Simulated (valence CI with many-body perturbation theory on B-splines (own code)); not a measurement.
**E1 line list for Bh93+**

Level of theory: valence CI with perturbative core correlation (CI+MBPT): four valence electrons over a frozen Dirac-Fock core [Ne], radial functions for each j: 11 s, 11 p, 10 d, 8 f, 5 g, 2 h, with the one-electron correlation potential Σ1 (screened to all orders), the two-electron term Σ2, the three-electron term Σ3, Breit, model QED; selected single and double excitations, second order for the rest, scaled by the run's own slope (own B-spline code, finite nucleus).

The last digits are not significant, and no measured levels were compared; by estimate large intervals hold to a few tenths of a per cent, small ones and those within an open d or f shell to about a per cent. Among the levels kept, up to 690 cm⁻¹ of a level comes from second order outside the variational space, and about a tenth of that is noise between levels of different J, which matters for small intervals.

Lines 51 to 100 of 518 in falling wavelength, among levels below 8330.8 eV, chosen from the strongest by gf and those to the six lowest levels. Wavelengths and rates use the calculated energies. Electric multipoles are in the length gauge, E1 and E2 with the static RPA response of the core. Weak lines are less certain than strong ones. Lines between different terms over intervals too small for the method are left out, as are lines whose strength nearly cancels. The highest levels of a list are the least certain.

Levels are named by their leading jj configuration (3d3/2^4 stands for four electrons in 3d with j = 3/2), which in mixed levels can hold well under half, so a name can repeat and another be missing. Letters in brackets count levels of one name in rising energy.

```
λ vac (nm)                           Upper                           Lower   A (s⁻¹)  S (a.u.) with core polarisation  S without
     1.686           (3p1/2^2 3d5/2^2) J=4  (3s 3p1/2 3d3/2 3d5/2) J=3 [d]  3.34e+11                         7.11e-03   7.17e-03
     1.672      (3s 3p1/2 3d5/2^2) J=4 [b]          (3s^2 3d3/2 3d5/2) J=3  6.61e+11                         1.37e-02   1.38e-02
     1.642  (3s 3p1/2 3d3/2 3d5/2) J=3 [d]  (3s 3p1/2 3p3/2 3d3/2) J=2 [f]  7.55e+11                         1.16e-02   1.16e-02
     1.620           (3p1/2^2 3d5/2^2) J=4  (3s 3p1/2 3d3/2 3d5/2) J=3 [c]  4.29e+11                         8.09e-03   8.15e-03
     1.590      (3s 3p1/2 3d5/2^2) J=3 [b]  (3s 3p1/2 3p3/2 3d5/2) J=2 [d]  1.46e+12                         2.02e-02   2.04e-02
     1.570  (3s 3p1/2 3d3/2 3d5/2) J=4 [c]  (3s 3p1/2 3p3/2 3d3/2) J=3 [c]  8.23e+11                         1.42e-02   1.43e-02
     1.567      (3s 3p1/2 3d5/2^2) J=4 [a]  (3s 3p1/2 3p3/2 3d5/2) J=3 [b]  3.01e+11                         5.14e-03   5.18e-03
     1.565          (3s 3p1/2^2 3d5/2) J=3          (3s^2 3p1/2 3d3/2) J=2  5.83e+10                         7.72e-04   7.78e-04
     1.561          (3s 3p1/2 3d5/2^2) J=5  (3s 3p1/2 3p3/2 3d5/2) J=4 [c]  1.27e+12                         2.63e-02   2.65e-02
     1.561      (3s 3p1/2 3d5/2^2) J=3 [a]  (3s 3p1/2 3p3/2 3d5/2) J=2 [c]  4.81e+11                         6.32e-03   6.37e-03
     1.558      (3s 3p1/2 3d5/2^2) J=4 [b]  (3s 3p1/2 3p3/2 3d5/2) J=3 [d]  1.59e+12                         2.67e-02   2.69e-02
     1.553              (3s^2 3d5/2^2) J=2          (3s^2 3p3/2 3d5/2) J=1  1.28e+12                         1.19e-02   1.20e-02
     1.552      (3s 3p1/2 3d5/2^2) J=3 [b]  (3s 3p1/2 3p3/2 3d5/2) J=3 [d]  8.07e+11                         1.04e-02   1.05e-02
     1.552      (3s 3p3/2^2 3d5/2) J=1 [a]                (3s 3p3/2^3) J=2  1.38e+12                         7.63e-03   7.69e-03
     1.550              (3s^2 3d5/2^2) J=4          (3s^2 3p3/2 3d5/2) J=3  3.43e+12                         5.67e-02   5.72e-02
     1.548      (3s 3p3/2^2 3d5/2) J=3 [a]                (3s 3p3/2^3) J=2  8.00e+11                         1.03e-02   1.03e-02
     1.547  (3s 3p1/2 3d3/2 3d5/2) J=4 [c]  (3s 3p1/2 3p3/2 3d3/2) J=3 [b]  8.23e+11                         1.35e-02   1.36e-02
     1.547      (3s 3p1/2 3d5/2^2) J=3 [b]  (3s 3p1/2 3p3/2 3d5/2) J=2 [c]  1.13e+12                         1.44e-02   1.45e-02
     1.547  (3s 3p1/2 3p3/2 3d5/2) J=2 [b]      (3s 3p1/2 3p3/2^2) J=2 [b]  6.74e+11                         6.15e-03   6.20e-03
     1.545  (3s 3p1/2 3d3/2 3d5/2) J=1 [b]  (3s 3p1/2 3p3/2 3d3/2) J=1 [c]  9.52e+11                         5.20e-03   5.24e-03
     1.541           (3p1/2^2 3d5/2^2) J=2       (3p1/2^2 3p3/2 3d5/2) J=1  7.71e+11                         6.97e-03   7.02e-03
     1.538      (3s 3p1/2 3d5/2^2) J=2 [b]  (3s 3p1/2 3p3/2 3d5/2) J=1 [c]  7.13e+11                         6.41e-03   6.46e-03
     1.535      (3s 3p1/2 3d5/2^2) J=1 [a]  (3s 3p1/2 3p3/2 3d5/2) J=1 [c]  8.62e+11                         4.62e-03   4.65e-03
     1.535      (3s 3p1/2 3d5/2^2) J=4 [a]  (3s 3p1/2 3p3/2 3d5/2) J=3 [a]  2.69e+12                         4.33e-02   4.37e-02
     1.535       (3p1/2^2 3d3/2 3d5/2) J=4       (3p1/2^2 3p3/2 3d3/2) J=3  1.42e+12                         2.29e-02   2.30e-02
     1.534  (3s 3p1/2 3d3/2 3d5/2) J=2 [d]  (3s 3p1/2 3p3/2 3d3/2) J=1 [d]  1.09e+12                         9.74e-03   9.82e-03
     1.534           (3p1/2^2 3d5/2^2) J=4       (3p1/2^2 3p3/2 3d5/2) J=3  1.81e+12                         2.91e-02   2.93e-02
     1.534          (3s^2 3d3/2 3d5/2) J=3          (3s^2 3p3/2 3d3/2) J=2  2.24e+12                         2.79e-02   2.81e-02
     1.533          (3s^2 3p3/2 3d5/2) J=2              (3s^2 3p3/2^2) J=2  1.58e+12                         1.40e-02   1.41e-02
     1.532  (3s 3p1/2 3p3/2 3d5/2) J=3 [c]      (3s 3p1/2 3p3/2^2) J=2 [b]  4.98e+11                         6.20e-03   6.25e-03
     1.531      (3s 3p1/2 3d5/2^2) J=2 [a]  (3s 3p1/2 3p3/2 3d5/2) J=1 [a]  7.00e+11                         6.19e-03   6.24e-03
     1.529          (3s 3p1/2 3d5/2^2) J=5  (3s 3p1/2 3p3/2 3d5/2) J=4 [b]  1.57e+12                         3.05e-02   3.08e-02
     1.528  (3s 3p1/2 3d3/2 3d5/2) J=3 [a]  (3s 3p1/2 3p3/2 3d3/2) J=3 [a]  3.79e+11                         4.68e-03   4.72e-03
     1.526  (3s 3p1/2 3d3/2 3d5/2) J=3 [b]  (3s 3p1/2 3p3/2 3d3/2) J=2 [c]  1.02e+12                         1.25e-02   1.26e-02
     1.526       (3p1/2^2 3d3/2 3d5/2) J=3       (3p1/2^2 3p3/2 3d3/2) J=2  9.18e+11                         1.13e-02   1.14e-02
     1.524      (3s 3p3/2^2 3d5/2) J=1 [b]                (3s 3p3/2^3) J=1  2.80e+12                         1.47e-02   1.48e-02
     1.522          (3s^2 3p1/2 3d5/2) J=2          (3s^2 3p1/2 3p3/2) J=2  3.00e+11                         2.61e-03   2.63e-03
     1.519       (3p1/2^2 3p3/2 3d5/2) J=2  (3s 3p1/2 3p3/2 3d3/2) J=2 [b]  1.03e+12                         8.95e-03   9.02e-03
     1.518          (3s 3p1/2^2 3d5/2) J=2          (3s^2 3p1/2 3d3/2) J=2  3.65e+09                         3.15e-05   3.17e-05
     1.518  (3s 3p1/2 3p3/2 3d5/2) J=3 [b]          (3s 3p1/2 3p3/2^2) J=3  1.65e+12                         1.99e-02   2.01e-02
     1.517              (3s^2 3d5/2^2) J=2          (3s^2 3p3/2 3d5/2) J=3  6.56e+11                         5.65e-03   5.70e-03
     1.517  (3s 3p1/2 3d3/2 3d5/2) J=3 [d]  (3s 3p1/2 3p3/2 3d3/2) J=2 [e]  1.22e+12                         1.47e-02   1.48e-02
     1.515  (3s 3p1/2 3p3/2 3d5/2) J=2 [a]      (3s 3p1/2 3p3/2^2) J=2 [a]  1.54e+12                         1.32e-02   1.33e-02
     1.514  (3s 3p1/2 3d3/2 3d5/2) J=3 [c]  (3s 3p1/2 3p3/2 3d3/2) J=2 [d]  2.28e+12                         2.74e-02   2.76e-02
     1.513          (3s^2 3p1/2 3d5/2) J=3          (3s^2 3p1/2 3p3/2) J=2  2.18e+12                         2.60e-02   2.62e-02
     1.512  (3s 3p1/2 3d3/2 3d5/2) J=4 [a]  (3s 3p1/2 3p3/2 3d3/2) J=3 [a]  9.78e+11                         1.50e-02   1.51e-02
     1.511          (3s 3p1/2^2 3d5/2) J=2          (3s 3p1/2^2 3p3/2) J=1  1.46e+12                         1.25e-02   1.26e-02
     1.509          (3s^2 3d3/2 3d5/2) J=2          (3s^2 3p3/2 3d3/2) J=2  9.29e+11                         7.88e-03   7.94e-03
     1.509      (3s 3p1/2 3d5/2^2) J=4 [b]  (3s 3p1/2 3p3/2 3d5/2) J=4 [c]  8.86e+11                         1.35e-02   1.36e-02
     1.508      (3s 3p1/2 3d5/2^2) J=1 [b]  (3s 3p1/2 3p3/2 3d5/2) J=2 [d]  1.61e+12                         8.17e-03   8.24e-03
```

Run time: the run behind this took 97 s of wall time on one thread of Arm Neoverse V2. The host was shared with other jobs.
